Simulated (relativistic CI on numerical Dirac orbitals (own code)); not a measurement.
Electric-dipole transitions in Fr XVII

These numbers are calculated, not measured: Dirac-Coulomb-Breit CI, KLI orbitals optimised for each configuration, model QED, unscaled Slater integrals (own radial code, finite nucleus).

Configurations in the expansion (outside the closed core [Kr] 4d10 4f14): 5s2 5p6 5d3, 5s2 5p6 5d2 5f, 5s2 5p5 5d4, 5s2 5p6 5d2 6s, 5s2 5p6 5d2 5g, 5s2 5p6 5d2 6p, 5s 5p6 5d4, 5s2 5p6 5d 5f 6s, 5s2 5p6 5d 6s 6p, 5s2 5p6 5d2 6d, 5s2 5p6 5d 5f2, 5s2 5p6 5f3, 5s2 5p6 5f2 6s, 5s2 5p6 5f2 5g, 5s2 5p6 5f2 6p, 5s2 5p6 5d 6s2, 5s2 5p6 5f 6s2, 5s2 5p6 5g 6s2, 5s2 5p6 6s2 6p, 5s2 5p6 5d 5f 6p, 5s2 5p6 5f 6s 6p, 5s2 5p6 5f 5g 6p, 5s2 5p6 5f 6p2, 5s2 5p6 5d 5g2, 5s2 5p6 5f 5g2, 5s2 5p6 5g2 6s, 5s2 5p6 5g3, 5s2 5p6 5g2 6p, 5s2 5p6 5d 6p2, 5s2 5p6 6s 6p2, 5s2 5p6 5g 6p2, 5s2 5p6 6p3. Double excitations out of closed p, d and f shells are left out; levels of such configurations are missing from the list, as are those of other unlisted configurations, and high levels can miss mixing partners. These lack a partner that the ground configuration has and come out too high: 5s2 5p6 5d2 6d.

```tsv
λ vac (nm)	Lower	Upper	A (s⁻¹)	log gf	S velocity/length
10.607	5s2 5p6 5d3 4F_3/2 [1]	5s2 5p5 5d4 4P°_5/2 [200]	7.22e+10	-0.14	0.67
10.629	5s2 5p6 5d3 4F_3/2 [1]	5s2 5p6 5d2 5f 4F°_3/2 [197]	6.36e+11	0.63	0.69
10.872	5s2 5p6 5d3 4F_3/2 [1]	5s2 5p6 5d2 5f 4F°_5/2 [186]	7.76e+10	-0.08	0.74
11.331	5s2 5p6 5d3 4F_5/2 [2]	5s2 5p5 5d4 2G°_7/2 [189]	7.63e+10	0.07	0.71
11.350	5s2 5p6 5d3 4F_5/2 [2]	5s2 5p6 5d2 5f 4D°_7/2 [187]	1.26e+11	0.29	0.73
11.363	5s2 5p6 5d3 4F_5/2 [2]	5s2 5p6 5d2 5f 4F°_5/2 [186]	1.24e+11	0.16	0.79
11.421	5s2 5p6 5d3 2G_9/2 [6]	5s2 5p6 5d2 5f 2H°_9/2 [194]	1.92e+11	0.57	0.72
11.501	5s2 5p6 5d3 4P_3/2 [3]	5s2 5p6 5d2 5f 4F°_5/2 [186]	2.07e+11	0.39	0.71
11.502	5s2 5p6 5d3 4F_5/2 [2]	5s2 5p6 5d2 6p 4D°_3/2 [178]	1.39e+11	0.04	0.75
11.529	5s2 5p6 5d3 4F_7/2 [4]	5s2 5p5 5d4 2G°_7/2 [189]	1.15e+11	0.26	0.74
11.562	5s2 5p6 5d3 4F_7/2 [4]	5s2 5p6 5d2 5f 4F°_5/2 [186]	1.43e+11	0.23	0.71
11.564	5s2 5p6 5d3 4F_7/2 [4]	5s2 5p6 5d2 5f 4F°_9/2 [185]	1.50e+11	0.48	0.74
11.595	5s2 5p6 5d3 2G_9/2 [6]	5s2 5p6 5d2 5f 4D°_7/2 [187]	5.94e+10	-0.02	0.85
11.605	5s2 5p6 5d3 4P_1/2 [5]	5s2 5p6 5d2 5f 4D°_3/2 [184]	2.43e+11	0.29	0.73
11.611	5s2 5p6 5d3 2G_9/2 [6]	5s2 5p6 5d2 5f 4F°_9/2 [185]	2.77e+11	0.75	0.72
11.652	5s2 5p6 5d3 4P_3/2 [3]	5s2 5p5 5d4 4P°_1/2 [176]	3.58e+11	0.16	0.70
11.756	5s2 5p6 5d3 4F_7/2 [4]	5s2 5p6 5d2 6p 2F°_5/2 [172]	1.04e+11	0.11	0.80
11.765	5s2 5p6 5d3 4F_5/2 [2]	5s2 5p6 5d2 6p 4F°_5/2 [161]	6.46e+10	-0.09	0.80
11.805	5s2 5p6 5d3 4F_7/2 [8]	5s2 5p6 5d2 5f 2G°_7/2 [199]	1.19e+11	0.30	0.73
11.929	5s2 5p6 5d3 4F_7/2 [8]	5s2 5p6 5d2 5f 2H°_9/2 [194]	7.88e+10	0.23	0.77
11.972	5s2 5p6 5d3 4P_3/2 [10]	5s2 5p5 5d4 4P°_5/2 [200]	1.26e+11	0.21	0.70
12.008	5s2 5p6 5d3 4F_9/2 [9]	5s2 5p6 5d2 5f 2H°_11/2 [195]	1.50e+11	0.59	0.72
12.109	5s2 5p6 5d3 4F_7/2 [8]	5s2 5p6 5d2 5f 4D°_5/2 [188]	2.04e+11	0.43	0.66
12.135	5s2 5p6 5d3 4F_5/2 [2]	5s2 5p6 5d2 5f 4P°_3/2 [134]	8.30e+10	-0.13	0.64
12.189	5s2 5p6 5d3 4F_9/2 [9]	5s2 5p5 5d4 2G°_7/2 [189]	9.56e+10	0.23	0.54
12.212	5s2 5p6 5d3 4F_9/2 [9]	5s2 5p6 5d2 5f 4D°_7/2 [187]	8.81e+10	0.20	0.57
12.217	5s2 5p6 5d3 4F_7/2 [4]	5s2 5p5 5d4 2F°_5/2 [145]	9.14e+10	0.09	0.58
12.257	5s2 5p6 5d3 2H_11/2 [12]	5s2 5p6 5d2 5f 2H°_11/2 [195]	2.10e+11	0.75	0.66
12.269	5s2 5p6 5d3 2H_11/2 [12]	5s2 5p6 5d2 5f 2H°_9/2 [194]	9.55e+10	0.33	0.57
12.486	5s2 5p6 5d3 2G_9/2 [6]	5s2 5p5 5d4 2F°_7/2 [130]	6.04e+10	0.05	0.52
```

Terms are leading LS components. Brackets give the number of a level in order of energy, since labels repeat. The list gives strong lines, with weight on those to low levels, among the lowest 200 of 1964 levels, so that lines to higher ones, which can be the strongest, are missing. Levels whose partners in the same complex of configurations lie outside the list can be far off, and so can their lines. Rates are taken at the computed energies, electric ones in the length gauge. A velocity-to-length ratio far from 1 marks an uncertain rate.

At this charge energies of transitions that change n are usually good to better than 1 %, and those within a shell (Δn = 0) to a few per cent. Terms inside the open d or f shell come out 10 to 20 % too wide with unscaled integrals.

LS names give the leading component of a level, which can be under half, so a name can repeat, a term be missing and a line seem to break the LS rules.

Cost: the run behind this took 3.4 s of wall time on one thread of Arm Neoverse V2. The host was shared with other jobs.
